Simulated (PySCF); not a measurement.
PySCF job for Cl3OSi, SMILES [O][Si](Cl)(Cl)Cl, multiplicity 2, PBE/def2-TZVP. Coordinates come from a ωB97X-D3(BJ)/def2-SVP optimisation. The isomer is the one that the SMILES or the coordinates give; other isomers of the formula were not compared.

```python
import numpy as np
from pyscf import gto, scf, dft, lo
from pyscf.data import radii
from pyscf.prop.polarizability import uks as pol

mol = gto.M(
    atom='''
    O    -0.27045085   -1.91545706    0.00000000
    Si   -0.00915551   -0.26342545   -0.00000000
    Cl    1.01589329    0.32196382    1.64774616
    Cl   -1.89697575    0.47440252   -0.00000000
    Cl    1.01589329    0.32196382   -1.64774616
    ''',
    basis='def2-TZVP',
    charge=0,
    spin=1,
    max_memory=1600,
    verbose=4,
)
mf = dft.UKS(mol, xc='pbe').density_fit(auxbasis='def2-universal-jkfit')
mf.grids.level = 3
mf.conv_tol = 1e-10
mf.max_cycle = 100
mf.kernel()
fine, coarse = mf.grids, dft.Grids(mol).set(level=1).build(with_non0tab=True)
for _ in range(3):  # follow internal instabilities
    mf.grids = coarse
    mo, _, stable, _ = mf.stability(return_status=True, nroots=4)
    mf.grids = fine
    if stable:
        break
    mf.kernel(mf.make_rdm1(mo, mf.mo_occ))
mf.analyze()

# [left out here: the lines that compute and print the populations, bond orders and multipoles]
```

Program output:

```
[...]
spin_pop of  2 Cl 4dx2-y2   -0.00001
spin_pop of  2 Cl 4f-3     -0.00000
spin_pop of  2 Cl 4f-2      0.00000
spin_pop of  2 Cl 4f-1     -0.00000
spin_pop of  2 Cl 4f+0     -0.00000
spin_pop of  2 Cl 4f+1     -0.00001
spin_pop of  2 Cl 4f+2     -0.00000
spin_pop of  2 Cl 4f+3     -0.00000
spin_pop of  3 Cl 1s       -0.00000
spin_pop of  3 Cl 2s       -0.00000
spin_pop of  3 Cl 3s        0.00019
spin_pop of  3 Cl 4s       -0.00003
spin_pop of  3 Cl 5s       -0.00000
spin_pop of  3 Cl 2px      -0.00000
spin_pop of  3 Cl 2py       0.00001
spin_pop of  3 Cl 2pz      -0.00000
spin_pop of  3 Cl 3px       0.00026
spin_pop of  3 Cl 3py       0.11678
spin_pop of  3 Cl 3pz       0.00029
spin_pop of  3 Cl 4px       0.00003
spin_pop of  3 Cl 4py       0.00015
spin_pop of  3 Cl 4pz      -0.00001
spin_pop of  3 Cl 5px       0.00001
spin_pop of  3 Cl 5py       0.00000
spin_pop of  3 Cl 5pz      -0.00000
spin_pop of  3 Cl 6px       0.00000
spin_pop of  3 Cl 6py      -0.00000
spin_pop of  3 Cl 6pz      -0.00000
spin_pop of  3 Cl 3dxy     -0.00026
spin_pop of  3 Cl 3dyz     -0.00002
spin_pop of  3 Cl 3dz^2    -0.00003
spin_pop of  3 Cl 3dxz     -0.00003
spin_pop of  3 Cl 3dx2-y2    0.00017
spin_pop of  3 Cl 4dxy     -0.00002
spin_pop of  3 Cl 4dyz     -0.00001
spin_pop of  3 Cl 4dz^2    -0.00000
spin_pop of  3 Cl 4dxz     -0.00001
spin_pop of  3 Cl 4dx2-y2    0.00001
spin_pop of  3 Cl 4f-3     -0.00000
spin_pop of  3 Cl 4f-2      0.00000
spin_pop of  3 Cl 4f-1      0.00001
spin_pop of  3 Cl 4f+0      0.00002
spin_pop of  3 Cl 4f+1      0.00001
spin_pop of  3 Cl 4f+2     -0.00002
spin_pop of  3 Cl 4f+3     -0.00004
spin_pop of  4 Cl 1s       -0.00000
spin_pop of  4 Cl 2s       -0.00000
spin_pop of  4 Cl 3s       -0.00029
spin_pop of  4 Cl 4s       -0.00005
spin_pop of  4 Cl 5s       -0.00000
spin_pop of  4 Cl 2px       0.00000
spin_pop of  4 Cl 2py       0.00000
spin_pop of  4 Cl 2pz       0.00000
spin_pop of  4 Cl 3px       0.00118
spin_pop of  4 Cl 3py       0.02099
spin_pop of  4 Cl 3pz       0.00212
spin_pop of  4 Cl 4px      -0.00003
spin_pop of  4 Cl 4py      -0.00000
spin_pop of  4 Cl 4pz      -0.00001
spin_pop of  4 Cl 5px      -0.00001
spin_pop of  4 Cl 5py      -0.00000
spin_pop of  4 Cl 5pz      -0.00001
spin_pop of  4 Cl 6px      -0.00000
spin_pop of  4 Cl 6py      -0.00000
spin_pop of  4 Cl 6pz      -0.00000
spin_pop of  4 Cl 3dxy     -0.00001
spin_pop of  4 Cl 3dyz     -0.00007
spin_pop of  4 Cl 3dz^2     0.00002
spin_pop of  4 Cl 3dxz     -0.00001
spin_pop of  4 Cl 3dx2-y2   -0.00004
spin_pop of  4 Cl 4dxy     -0.00000
spin_pop of  4 Cl 4dyz     -0.00001
spin_pop of  4 Cl 4dz^2    -0.00000
spin_pop of  4 Cl 4dxz     -0.00001
spin_pop of  4 Cl 4dx2-y2   -0.00001
spin_pop of  4 Cl 4f-3     -0.00000
spin_pop of  4 Cl 4f-2      0.00000
spin_pop of  4 Cl 4f-1     -0.00000
spin_pop of  4 Cl 4f+0     -0.00000
spin_pop of  4 Cl 4f+1     -0.00001
spin_pop of  4 Cl 4f+2     -0.00000
spin_pop of  4 Cl 4f+3     -0.00000
 ** Mulliken Spin Density (per atom)  **
spin density of  0 O =      0.86408
spin density of  1 Si =     -0.02898
spin density of  2 Cl =      0.02372
spin density of  3 Cl =      0.11746
spin density of  4 Cl =      0.02372
 ** Mulliken pop alpha/beta on meta-lowdin orthogonal AOs **
 ** Mulliken pop       alpha | beta **
pop of  0 O 1s        0.99996 | 0.99997
pop of  0 O 2s        0.91939 | 0.91181
pop of  0 O 3s        0.00168 | 0.00208
pop of  0 O 4s        0.00046 | 0.00052
pop of  0 O 5s        0.00004 | 0.00005
pop of  0 O 2px       0.95075 | 0.14990
pop of  0 O 2py       0.84135 | 0.79644
pop of  0 O 2pz       0.93384 | 0.92339
pop of  0 O 3px       0.00105 | 0.00105
pop of  0 O 3py       0.00017 | 0.00034
pop of  0 O 3pz       0.00141 | 0.00183
pop of  0 O 4px       0.00006 | 0.00006
pop of  0 O 4py       0.00063 | 0.00065
pop of  0 O 4pz       0.00004 | 0.00005
pop of  0 O 3dxy      0.00179 | 0.00080
pop of  0 O 3dyz      0.00158 | 0.00157
pop of  0 O 3dz^2     0.00110 | 0.00085
pop of  0 O 3dxz      0.00008 | 0.00008
pop of  0 O 3dx2-y2    0.00245 | 0.00242
pop of  0 O 4dxy      0.00027 | 0.00015
pop of  0 O 4dyz      0.00024 | 0.00025
pop of  0 O 4dz^2     0.00014 | 0.00015
pop of  0 O 4dxz      0.00002 | 0.00002
pop of  0 O 4dx2-y2    0.00039 | 0.00034
pop of  0 O 4f-3      0.00003 | 0.00011
pop of  0 O 4f-2      0.00000 | 0.00001
pop of  0 O 4f-1      0.00009 | 0.00006
pop of  0 O 4f+0      0.00007 | 0.00002
pop of  0 O 4f+1      0.00004 | 0.00000
pop of  0 O 4f+2      0.00001 | 0.00005
pop of  0 O 4f+3      0.00002 | 0.00006
pop of  1 Si 1s        0.99999 | 0.99999
pop of  1 Si 2s        0.99980 | 0.99980
pop of  1 Si 3s        0.43651 | 0.44243
pop of  1 Si 4s        0.00756 | 0.00782
pop of  1 Si 5s        0.00023 | 0.00023
pop of  1 Si 2px       0.99990 | 0.99990
pop of  1 Si 2py       0.99991 | 0.99991
pop of  1 Si 2pz       0.99990 | 0.99990
pop of  1 Si 3px       0.31324 | 0.32002
pop of  1 Si 3py       0.28641 | 0.29522
pop of  1 Si 3pz       0.32308 | 0.32982
pop of  1 Si 4px       0.00871 | 0.00854
pop of  1 Si 4py       0.00823 | 0.00897
pop of  1 Si 4pz       0.00862 | 0.00870
pop of  1 Si 5px       0.00054 | 0.00052
pop of  1 Si 5py       0.00108 | 0.00112
pop of  1 Si 5pz       0.00054 | 0.00056
pop of  1 Si 6px       0.00003 | 0.00003
pop of  1 Si 6py       0.00009 | 0.00010
pop of  1 Si 6pz       0.00003 | 0.00003
pop of  1 Si 3dxy      0.00873 | 0.00758
pop of  1 Si 3dyz      0.01116 | 0.01232
pop of  1 Si 3dz^2     0.00708 | 0.00709
pop of  1 Si 3dxz      0.00736 | 0.00753
pop of  1 Si 3dx2-y2    0.00642 | 0.00698
pop of  1 Si 4dxy      0.00198 | 0.00133
pop of  1 Si 4dyz      0.00171 | 0.00172
pop of  1 Si 4dz^2     0.00208 | 0.00209
pop of  1 Si 4dxz      0.00233 | 0.00235
pop of  1 Si 4dx2-y2    0.00238 | 0.00249
pop of  1 Si 4f-3      0.00064 | 0.00062
pop of  1 Si 4f-2      0.00033 | 0.00036
pop of  1 Si 4f-1      0.00042 | 0.00035
pop of  1 Si 4f+0      0.00075 | 0.00075
pop of  1 Si 4f+1      0.00105 | 0.00103
pop of  1 Si 4f+2      0.00066 | 0.00068
pop of  1 Si 4f+3      0.00073 | 0.00034
pop of  2 Cl 1s        0.99999 | 0.99999
pop of  2 Cl 2s        0.99982 | 0.99982
pop of  2 Cl 3s        0.92931 | 0.92960
pop of  2 Cl 4s        0.00110 | 0.00116
pop of  2 Cl 5s        0.00011 | 0.00012
pop of  2 Cl 2px       0.99994 | 0.99994
pop of  2 Cl 2py       0.99995 | 0.99994
pop of  2 Cl 2pz       0.99994 | 0.99994
pop of  2 Cl 3px       0.90510 | 0.90392
pop of  2 Cl 3py       0.93966 | 0.91868
pop of  2 Cl 3pz       0.82908 | 0.82696
pop of  2 Cl 4px       0.00103 | 0.00106
pop of  2 Cl 4py       0.00083 | 0.00083
pop of  2 Cl 4pz       0.00128 | 0.00129
pop of  2 Cl 5px       0.00017 | 0.00018
pop of  2 Cl 5py       0.00011 | 0.00011
pop of  2 Cl 5pz       0.00030 | 0.00031
pop of  2 Cl 6px       0.00007 | 0.00007
pop of  2 Cl 6py       0.00006 | 0.00006
pop of  2 Cl 6pz       0.00007 | 0.00007
pop of  2 Cl 3dxy      0.00106 | 0.00108
pop of  2 Cl 3dyz      0.00240 | 0.00247
pop of  2 Cl 3dz^2     0.00334 | 0.00332
pop of  2 Cl 3dxz      0.00421 | 0.00422
pop of  2 Cl 3dx2-y2    0.00100 | 0.00104
pop of  2 Cl 4dxy      0.00010 | 0.00010
pop of  2 Cl 4dyz      0.00019 | 0.00020
pop of  2 Cl 4dz^2     0.00029 | 0.00029
pop of  2 Cl 4dxz      0.00026 | 0.00027
pop of  2 Cl 4dx2-y2    0.00013 | 0.00014
pop of  2 Cl 4f-3      0.00003 | 0.00003
pop of  2 Cl 4f-2      0.00019 | 0.00019
pop of  2 Cl 4f-1      0.00017 | 0.00017
pop of  2 Cl 4f+0      0.00018 | 0.00018
pop of  2 Cl 4f+1      0.00035 | 0.00035
pop of  2 Cl 4f+2      0.00016 | 0.00017
pop of  2 Cl 4f+3      0.00003 | 0.00004
pop of  3 Cl 1s        0.99999 | 0.99999
pop of  3 Cl 2s        0.99982 | 0.99982
pop of  3 Cl 3s        0.92987 | 0.92968
pop of  3 Cl 4s        0.00100 | 0.00103
pop of  3 Cl 5s        0.00011 | 0.00011
pop of  3 Cl 2px       0.99994 | 0.99994
pop of  3 Cl 2py       0.99995 | 0.99994
pop of  3 Cl 2pz       0.99995 | 0.99995
pop of  3 Cl 3px       0.79512 | 0.79486
pop of  3 Cl 3py       0.94477 | 0.82800
pop of  3 Cl 3pz       0.95791 | 0.95761
pop of  3 Cl 4px       0.00154 | 0.00151
pop of  3 Cl 4py       0.00105 | 0.00090
pop of  3 Cl 4pz       0.00094 | 0.00095
pop of  3 Cl 5px       0.00034 | 0.00033
pop of  3 Cl 5py       0.00012 | 0.00011
pop of  3 Cl 5pz       0.00007 | 0.00008
pop of  3 Cl 6px       0.00008 | 0.00007
pop of  3 Cl 6py       0.00006 | 0.00006
pop of  3 Cl 6pz       0.00006 | 0.00006
pop of  3 Cl 3dxy      0.00347 | 0.00373
pop of  3 Cl 3dyz      0.00040 | 0.00042
pop of  3 Cl 3dz^2     0.00182 | 0.00185
pop of  3 Cl 3dxz      0.00208 | 0.00211
pop of  3 Cl 3dx2-y2    0.00409 | 0.00392
pop of  3 Cl 4dxy      0.00024 | 0.00026
pop of  3 Cl 4dyz      0.00005 | 0.00006
pop of  3 Cl 4dz^2     0.00010 | 0.00011
pop of  3 Cl 4dxz      0.00026 | 0.00027
pop of  3 Cl 4dx2-y2    0.00029 | 0.00028
pop of  3 Cl 4f-3      0.00033 | 0.00033
pop of  3 Cl 4f-2      0.00007 | 0.00007
pop of  3 Cl 4f-1      0.00005 | 0.00004
pop of  3 Cl 4f+0      0.00010 | 0.00008
pop of  3 Cl 4f+1      0.00022 | 0.00021
pop of  3 Cl 4f+2      0.00008 | 0.00011
pop of  3 Cl 4f+3      0.00024 | 0.00028
pop of  4 Cl 1s        0.99999 | 0.99999
pop of  4 Cl 2s        0.99982 | 0.99982
pop of  4 Cl 3s        0.92931 | 0.92960
pop of  4 Cl 4s        0.00110 | 0.00116
pop of  4 Cl 5s        0.00011 | 0.00012
pop of  4 Cl 2px       0.99994 | 0.99994
pop of  4 Cl 2py       0.99995 | 0.99994
pop of  4 Cl 2pz       0.99994 | 0.99994
pop of  4 Cl 3px       0.90510 | 0.90392
pop of  4 Cl 3py       0.93966 | 0.91868
pop of  4 Cl 3pz       0.82908 | 0.82696
pop of  4 Cl 4px       0.00103 | 0.00106
pop of  4 Cl 4py       0.00083 | 0.00083
pop of  4 Cl 4pz       0.00128 | 0.00129
pop of  4 Cl 5px       0.00017 | 0.00018
pop of  4 Cl 5py       0.00011 | 0.00011
pop of  4 Cl 5pz       0.00030 | 0.00031
pop of  4 Cl 6px       0.00007 | 0.00007
pop of  4 Cl 6py       0.00006 | 0.00006
pop of  4 Cl 6pz       0.00007 | 0.00007
pop of  4 Cl 3dxy      0.00106 | 0.00108
pop of  4 Cl 3dyz      0.00240 | 0.00247
pop of  4 Cl 3dz^2     0.00334 | 0.00332
pop of  4 Cl 3dxz      0.00421 | 0.00422
pop of  4 Cl 3dx2-y2    0.00100 | 0.00104
pop of  4 Cl 4dxy      0.00010 | 0.00010
pop of  4 Cl 4dyz      0.00019 | 0.00020
pop of  4 Cl 4dz^2     0.00029 | 0.00029
pop of  4 Cl 4dxz      0.00026 | 0.00027
pop of  4 Cl 4dx2-y2    0.00013 | 0.00014
pop of  4 Cl 4f-3      0.00003 | 0.00003
pop of  4 Cl 4f-2      0.00019 | 0.00019
pop of  4 Cl 4f-1      0.00017 | 0.00017
pop of  4 Cl 4f+0      0.00018 | 0.00018
pop of  4 Cl 4f+1      0.00035 | 0.00035
pop of  4 Cl 4f+2      0.00016 | 0.00017
pop of  4 Cl 4f+3      0.00003 | 0.00004
In total            37.00000 | 36.00000
 [note: PySCF takes these on meta-Lowdin orbitals]
 ** Mulliken atomic charges   ( Nelec_alpha | Nelec_beta ) **
charge of  0O =     -0.45424  (     4.65916      3.79508 )
charge of  1Si =      1.07056  (     6.45023      6.47921 )
charge of  2Cl =     -0.22031  (     8.62202      8.59830 )
charge of  3Cl =     -0.17570  (     8.64658      8.52912 )
charge of  4Cl =     -0.22031  (     8.62202      8.59830 )
Dipole moment(X, Y, Z, Debye): -0.06990,  1.31318,  0.00000
Mulliken charges [-0.2489  0.6233 -0.1373 -0.0998 -0.1373] spin [ 0.8458 -0.0194  0.0254  0.1228  0.0254]
lowdin charges [-0.0042 -0.9997  0.3187  0.3664  0.3187] spin [0.8    0.0337 0.0236 0.1192 0.0236]
meta_lowdin charges [-0.4542  1.0706 -0.2203 -0.1757 -0.2203] spin [ 0.8641 -0.029   0.0237  0.1175  0.0237]
bond order O1-Si2: Mayer 1.306, Wiberg (Lowdin) 1.807
bond order Si2-Cl3: Mayer 1.243, Wiberg (Lowdin) 1.916
bond order O1-Cl4: Mayer 0.147, Wiberg (Lowdin) 0.190
bond order Si2-Cl4: Mayer 1.203, Wiberg (Lowdin) 1.888
bond order Si2-Cl5: Mayer 1.243, Wiberg (Lowdin) 1.916
dipole / D [-0.0699  1.3132  0.    ] traceless quadrupole (Buckingham) / D A [[ 3.2343 -1.8263  0.    ]
 [-1.8263 -4.2905  0.    ]
 [ 0.      0.      1.0562]]
ESP charges [-0.1284  0.001   0.0293  0.0688  0.0293]
Isotropic polarizability 68.6647892024
Polarizability anisotropy 11.6734968461
 [note: PySCF takes this from the diagonal elements only; the tensor also has xy = -3.19 bohr^3 in this frame, so the full anisotropy is larger]
```

Self-consistency was reached.
